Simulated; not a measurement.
Species: In34+. Configuration: [Ne] 3s2 3p2.5 4s0.5 (fractional occupations, a model configuration).

Calculated with a radial shooting solver on a logarithmic mesh with Libxc functionals: non-relativistic Kohn-Sham, HCTH/407, spin-polarised, spherical densities, point nucleus; open shells are filled with parallel spins first (spin-orbit coupling, left out, can overturn this in heavy ions); relativity is left out, which matters for an element this heavy.

Energy parts (eV):
| part | energy |
|---|---|
| total | -130730.096 |
| kinetic | 130701.434 |
| electron-nucleus | -277774.218 |
| Hartree | 18905.146 |
| exchange-correlation | -2562.458 |

Orbitals (lengths in bohr, moments of r in powers of bohr; <r^-3> diverges for s and p1/2):
orbital  occ.  eigenvalue (eV)  <r^-3>
1s up       1        -28716.82       -
1s down     1        -28710.63       -
2s up       1        -5768.996       -
2s down     1        -5764.476       -
2p up       3        -5535.718    3904
2p down     3        -5529.270    3902
3s up       1        -2253.411       -
3s down     1        -2230.188       -
3p up     2.5        -2168.274   952.4
3p down     0        -2144.135   945.3
3d up       0        -2035.781   161.4
3d down     0        -2015.025   162.9
4s up     0.5        -1178.549       -
4s down     0        -1165.709       -
4p up       0        -1142.198   360.9
4p down     0        -1129.621   376.9
4f up       0        -1052.671   19.20
4f down     0        -1038.148   18.85
5s up       0        -727.9737       -

The highest occupied level is 4s up at -1178.5 eV. The configuration is held as typed, so some empty levels lie below it. The spin density at the nucleus is 183.9 e/bohr^3 (1s -10.1, 2s -3.0, 3s 12.8, 4s 184.2). Summed over all electrons, <r^2> = 0.8381 bohr^2, which gives a Langevin (diamagnetic) susceptibility term of -0.664 x 10^-6 cm^3/mol. Virial ratio -V/T = 2.00022. Spin moment in Bohr magnetons: 3. The electron density at the nucleus is 8.321e+04 e/bohr^3. The density falls to 0.001 e/bohr^3 at r = 1.18 bohr.

Cost: the calculation behind this needed 0.17 s on one thread of Arm Neoverse N1. The host was shared with other jobs.
